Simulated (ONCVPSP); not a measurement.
# Cd (Z = 48): ONCV pseudisation with PBEsol, scalar-relativistic reference atom.

ONCVPSP 4.0.1 input, shortened (lines: element, Z, core and valence counts, functional; n l f; lmax; l rc ep ncon nbas qcut; lloc lpopt rc5 dvloc0; l nproj debl; icmod fcfact rcfact), PBEsol, scalar-relativistic:

```
  Cd 48.00    8    1  -116133      upf
    1    0    2.00
    2    0    2.00
    2    1    6.00
    3    0    2.00
    3    1    6.00
    3    2   10.00
    4    0    2.00
    4    1    6.00
    4    2   10.00
    2
    0    1.15    0.09    3    5    6.30
    1    1.30    0.16    4    7    6.50
    2    0.40    0.00    4    7   23.40
    4    5    0.35    1.00
    0    2    1.00
    1    2    2.90
    2    2    1.20
    2    0.65    0.85
```

All-electron outer shells of the reference configuration (PBEsol, scalar-relativistic, ld1.x):

| shell | level (eV) | outermost node (bohr) | outermost maximum (bohr) |
| --- | --- | --- | --- |
| 4d | -30.44 | 0.42 | 0.98 |

Does this generation succeed?

No. ONCVPSP 4.0.1 stopped with "test_data: must have ncon+3 <= nbas <= ncon+5, l= 0": the input breaks a rule of the program on the basis size: nbas must lie between ncon + 3 and ncon + 5. The 4d radius of 0.40 bohr lies inside the outermost node of the all-electron wave at 0.42 bohr.

Timing: the ONCVPSP run behind this lasted 0.01 s of wall time on one thread (processor not recorded).
